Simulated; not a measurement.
W(NMe)Cl4 (CH3Cl4NW), relaxed as a singlet with RKS PBE-D4/def2-SVP, starting from the GFN2-xTB geometry. Force threshold 0.02 eV/Å.

In the def2 sets W takes a core potential; there is no spin–orbit coupling. The restricted singlet is unstable towards broken spin symmetry in Hartree–Fock (as tested in another run); at PBE-D4/def2-SVP this wasn't settled. The relaxation made no stability test and no search for a lower SCF solution.

Start:

```xyz
10

W     0.529   -1.044   -0.570
N    -0.190    0.374    0.200
C    -0.760    1.499    0.815
H    -1.834    1.544    0.603
H    -0.617    1.450    1.901
H    -0.289    2.416    0.441
Cl    2.791   -0.826   -0.304
Cl    0.912   -0.482   -2.752
Cl   -1.212   -2.282   -1.388
Cl    0.670   -2.649    1.053
```

Task: Estimate the energy that the relaxation releases and the steps that it takes.

Result: 4.8 kcal/mol, in 6 steps; 14 s on 4 threads of Arm Neoverse V1 on a shared host. No frequencies were taken in this run, so the end may be a saddle point.

Task: Does the start keep its bonding?

Result: By distances, no bond broke or formed. The bond that changes most is W1–Cl8, from 2.29 to 2.33 Å (atoms count from 1).

Task: Predict the relaxed structure.

Result: 
```xyz
10

W     0.5487   -1.0713   -0.5835
N    -0.1478    0.3137    0.1654
C    -0.7335    1.4413    0.7830
H    -1.8223    1.4761    0.5610
H    -0.5956    1.3899    1.8848
H    -0.2621    2.3749    0.4065
Cl    2.8349   -0.7433   -0.2525
Cl    0.8786   -0.3563   -2.7797
Cl   -1.3296   -2.2184   -1.3560
Cl    0.6288   -2.6065    1.1711
```
Bond lengths: 4 × Cl–W 2.33 Å; 1 × N–W 1.72 Å; 1 × C–N 1.41 Å; 3 × C–H 1.11 Å.
